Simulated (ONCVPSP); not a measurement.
## Plane-wave convergence, ONCV potential for No (Z = 102)

No, optimised norm-conserving Vanderbilt (ONCV), made with ONCVPSP 4.0.1 (PBE, scalar-relativistic). Core [Xe] 4f14 5d10 6s2, reference 5f14 6p6 7s2. Waves: 7s: rc 2.60 bohr, ncon 4, nbas 8, qcut 2.1 1/bohr, 2 projectors, debl 1.4 Ha; 6p: rc 1.65 bohr, ncon 3, nbas 7, qcut 4.7 1/bohr, 3 projectors, debl 1.4 Ha; d scattering state at 0.03 Ha: rc 2.45 bohr, ncon 4, nbas 7, qcut 3.8 1/bohr, 1 projector; 5f: rc 1.35 bohr, ncon 4, nbas 9, qcut 13 1/bohr, local. Local part: the f channel. Core correction: none.

In the d channel the program set the typed energies aside and used 0.050 Ha.

Q: For each optimised wave give the share of its norm inside rc, the residual kinetic energy above qcut (Ha) and the cutoffs (Ha) for errors of 10, 1, 0.1 and 0.01 mHa per electron.

A:

```tsv
wave	norm inside rc	residual KE	10 mHa	1 mHa	0.1 mHa	0.01 mHa
7s	0.193	1.4e-03	1.4	2.6	8.2	17.0
s projector 2	0.142	7.7e-02	4.7	25.7	34.7	45.4
6p	0.617	3.1e-03	5.5	33.1	76.2	not reached
p projector 2	0.107	1.7e-03	5.0	12.5	37.7	86.1
p projector 3	0.073	3.9e-03	6.1	14.6	38.8	80.9
d projector 1	0.460	4.6e-04	4.8	6.7	11.7	25.0
5f	0.784	2.0e-06	57.1	66.7	73.9	80.1
```

The occupied waves need 67 Ha and 76 Ha for 1 and 0.1 mHa. Note: ghosts flagged at negative energy: s at -393.4 eV, s at -62.1 eV, d at -15.9 eV; GHOST(+) flagged for p at 104.0 eV. A true bound ghost makes a file unfit for plane-wave use.

Time and hardware: the ONCVPSP run behind this took 6.5 s on one thread (processor not recorded).
